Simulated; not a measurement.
Question: The mean radii <r> (bohr) of the occupied orbitals of an atom or ion are listed with their occupations. Method: Dirac Kohn-Sham, PBE, spin-unpolarised, spherical densities, point nucleus; computed with a radial shooting solver on a logarithmic mesh with Libxc functionals.

| orbital | occ. | <r> |
|---|---|---|
| 1s1/2 | 2 | 0.01237 |
| 2s1/2 | 2 | 0.05106 |
| 2p1/2 | 2 | 0.04099 |
| 2p3/2 | 4 | 0.05209 |
| 3s1/2 | 2 | 0.1334 |
| 3p1/2 | 2 | 0.1249 |
| 3p3/2 | 4 | 0.1448 |
| 3d3/2 | 4 | 0.1244 |
| 3d5/2 | 6 | 0.1301 |
| 4s1/2 | 2 | 0.2884 |
| 4p1/2 | 2 | 0.2858 |
| 4p3/2 | 4 | 0.3240 |
| 4d3/2 | 4 | 0.3182 |
| 4d5/2 | 6 | 0.3293 |
| 4f5/2 | 6 | 0.3132 |
| 4f7/2 | 8 | 0.3185 |
| 5s1/2 | 2 | 0.5896 |
| 5p1/2 | 2 | 0.6091 |
| 5p3/2 | 4 | 0.6901 |
| 5d3/2 | 4 | 0.7593 |
| 5d5/2 | 6 | 0.7875 |
| 6s1/2 | 2 | 1.316 |
| 6p1/2 | 2 | 1.482 |
| 6p3/2 | 4 | 1.779 |
| 5f5/2 | 6 | 1.244 |
| 5f7/2 | 5 | 1.324 |

Name the element and its charge. Open shells, if any, fill j = l - 1/2 first.

Answer: Z = 98, californium, charge +1: Cf+ in [Rn] 5f11. The 1s radius gives Z: for a bare nucleus <r> = (2 gamma + 1)/(2Z) with gamma = sqrt(1 - (Z/c)^2), 0.01223 bohr for Z = 98, and screening makes it slightly larger (0.01237 here). The occupations add up to 97, and the charge is Z minus that.

Time and hardware: the run behind this took 0.43 s of wall time on one thread (processor not recorded).
